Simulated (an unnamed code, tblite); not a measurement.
Removing and adding an electron: Au(NCMe)H (C₂H₄AuN). The state is a singlet with charge 0. Geometry: B3LYP-D4/def2-SVP. The unnamed code, gas phase; energy differences of separate SCF runs; the oxidised species was run as a doublet alone; the reduced species was run as a doublet alone.

```xyz
8

Au    2.305   -1.483   -1.183
N     0.662   -0.433   -0.343
C    -0.229    0.142    0.115
C    -1.349    0.868    0.693
H    -1.379    1.892    0.293
H    -1.243    0.913    1.787
H    -2.293    0.360    0.446
H     3.526   -2.259   -1.807
```

In the def2 sets Au takes a core potential; there is no spin–orbit coupling. The xTB rows come from tblite.

| level | −HOMO (eV) | vertical IE (eV) | −LUMO (eV) | vertical EA (eV) | HOMO–LUMO gap (eV) | IE − EA (eV) | remarks |
| --- | --- | --- | --- | --- | --- | --- | --- |
| PBE-D4/def2-TZVP | 5.47 | 8.82 | 1.57 | – | 3.90 | – | – |
| r2SCAN-D4/def2-TZVPD | 5.66 | – | 1.36 | -0.49 | 4.30 | – | HOMO above zero (-1 doublet) |
| PBE0-D4/def2-TZVP | 6.40 | 8.66 | 0.59 | – | 5.81 | – | – |
| PBE0-D4/def2-TZVPD | 6.41 | – | 0.62 | -0.45 | 5.79 | – | HOMO above zero (-1 doublet) |

Estimate the rows for GFN1-xTB, GFN2-xTB, PBE-D4/def2-TZVPD, r2SCAN-D4/def2-TZVP.


| level | −HOMO (eV) | vertical IE (eV) | −LUMO (eV) | vertical EA (eV) | HOMO–LUMO gap (eV) | IE − EA (eV) | remarks |
| --- | --- | --- | --- | --- | --- | --- | --- |
| GFN1-xTB | 9.96 | 13.70 | 7.39 | 3.84 | 2.57 | 9.85 | – |
| GFN2-xTB | 9.05 | 13.24 | 6.84 | 2.83 | 2.21 | 10.41 | – |
| PBE-D4/def2-TZVPD | 5.48 | – | 1.60 | -0.38 | 3.88 | – | HOMO above zero (-1 doublet) |
| r2SCAN-D4/def2-TZVP | 5.66 | 8.78 | 1.32 | – | 4.33 | – | – |

   A HOMO above zero means that the electron is unbound at that level or that self-interaction error raises the level; the energy of removing that electron tells which. Raw xTB energy differences between charge states are shifted by several eV; the methods need an empirical correction for them. A negative affinity means that the extra electron isn't bound; its size then hangs on the basis.

Time and hardware: timed runs behind this (inputs of 8 atoms), wall time on Arm Neoverse V1. For example: PBE0-D4/def2-TZVP single point in the unnamed code (2 runs), 2.7 to 4.1 s each on 4 threads; PBE0-D4/def2-TZVPD single point in the unnamed code (2 runs), 2.7 to 15 s each on 4 threads; r2SCAN-D4/def2-TZVPD single point in the unnamed code (2 runs), 3.3 to 30 s each on 4 threads. Each time covers all that its run computed. The hosts were shared, so the times are rough. The unnamed code was a development build.
